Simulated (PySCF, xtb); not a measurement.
C5H5Cl, SMILES C=C(Cl)C#CC.

xtb 6.7.1 with GFN2-xTB at its own geometry gives an orbital gap of 3.92 eV and a dipole moment of 2.29 D.

Coordinates come from a PBE-D3(BJ)/def2-SVP optimisation. This is a generated structure with no PubChem entry under its InChIKey; it may be hypothetical.

Question: What does ωB97X/def2-TZVP (PySCF) give? (Estimate from the structure and the level; the computed values follow.)

Answer: gap 10.03 eV (levels -9.12 and 0.91 eV), dipole 2.21 D.
